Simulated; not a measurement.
Reaction (redistribution): `O=C[SiH2]CS` + `[SbH2][TeH]` → `SC[SiH2][SbH2]` + `O=C[TeH]`

Program: an electronic-structure code. Geometries: PBE0-D4/def2-TZVP. ΔE: electronic, gas phase. CCSD(T)/CBS is the MP2 limit (def2-TZVPP, def2-QZVPP) plus CCSD(T) − MP2 in def2-TZVPP, frozen cores. DFT in def2-TZVPP. B3LYP here is the variant with VWN-RPA as its local correlation; programs differ in this. def2 core potentials past Kr. For Sb, Te outer-core shells are correlated without core-valence functions, which leaves a few kJ/mol of doubt a bond. Each species was taken in one conformer, which may not be the lowest.

`O=C[SiH2]CS`:

Cartesian coordinates in Å:
```
O -0.223 1.121 -1.848
C 0.734 0.465 -1.515
Si 0.743 -0.636 0.066
C -0.882 -0.440 0.968
S -1.125 1.286 1.481
H 1.646 0.477 -2.158
H 1.891 -0.229 0.915
H 0.972 -2.029 -0.418
H -1.732 -0.790 0.378
H -0.865 -1.026 1.890
H -1.159 1.800 0.241
```

`[SbH2][TeH]`:

Z-matrix (Å, degrees):
```
Sb
Te 1 2.765
H 1 1.709 2 94.9
H 1 1.709 2 94.8 3 -91.4
H 2 1.657 1 94.2 3 45.9
```

`SC[SiH2][SbH2]`:

Cartesian coordinates in Å:
```
S 2.307 0.328 -1.315
C 0.548 0.434 -0.884
Si 0.131 -0.657 0.589
Sb -2.337 -0.498 1.316
H 2.795 0.610 -0.096
H 0.246 1.470 -0.724
H 0.009 0.070 -1.762
H 0.444 -2.073 0.262
H 0.979 -0.242 1.742
H -2.282 1.206 1.183
H -2.841 -0.649 -0.311
```

`O=C[TeH]`:

Cartesian coordinates in Å:
```
O 1.206 1.348 0.442
C 0.608 0.404 0.037
Te -1.433 -0.013 0.546
H 1.045 -0.352 -0.642
H -1.426 -1.387 -0.383
```

Task: Is it downhill or uphill in electronic energy at CCSD(T)/CBS, and by how much? (Estimate.)

Result: the program gave: Uphill: ΔE = +7.4 kcal/mol.

Task: What do these levels give: PBE-D4, r2SCAN-D4, B3LYP-D4, ωB97X-V, B2PLYP, r2SCAN, HF/def2-TZVPP, CCSD(T)/def2-TZVPP, HF/def2-QZVPP, MP2/def2-QZVPP, HF/CBS(def2), CCSD/CBS(def2)? (Best estimate.)

Result: the program gave: PBE-D4 2.6, r2SCAN-D4 3.6, B3LYP-D4 6.5, ωB97X-V 8.2, B2PLYP 6.4, r2SCAN 3.6, HF/def2-TZVPP 12.9, CCSD(T)/def2-TZVPP 6.2, HF/def2-QZVPP 13.0, MP2/def2-QZVPP 6.5, HF/CBS(def2) 13.0, CCSD/CBS(def2) 8.7 kcal/mol.

Largest T1 diagnostic among the species: 0.016.

From PBE to PBE0 (25 % exact exchange), in def2-TZVPP and without D4, ΔE moves by +2.9 kcal/mol. In def2-TZVPP, CCSD(T) changes the Hartree–Fock value by −6.7 kcal/mol (the triples alone add −1.3 kcal/mol) and MP2 changes it by −7.1 kcal/mol.

Wall-clock times of runs on species here (5 to 11 atoms): PBE-D4/def2-TZVPP single point (4 runs), 1.4 to 3.1 s each; B3LYP-D4/def2-TZVPP single point (4 runs), 1.7 to 6.5 s each; r2SCAN-D4/def2-TZVPP single point (4 runs), 2.5 to 6.5 s each; MP2/def2-QZVPP single point (4 runs), 6 to 27 s each; PBE0-D4/def2-TZVP relaxation (4 runs), 11 to 58 s each; CCSD(T)/def2-TZVPP single point (4 runs), 22 s to 4.2 min each. They ran on 2 to 4 threads of Arm Neoverse V1 or Arm Neoverse V2. The hosts were shared, so the times are rough. The program was a development build.
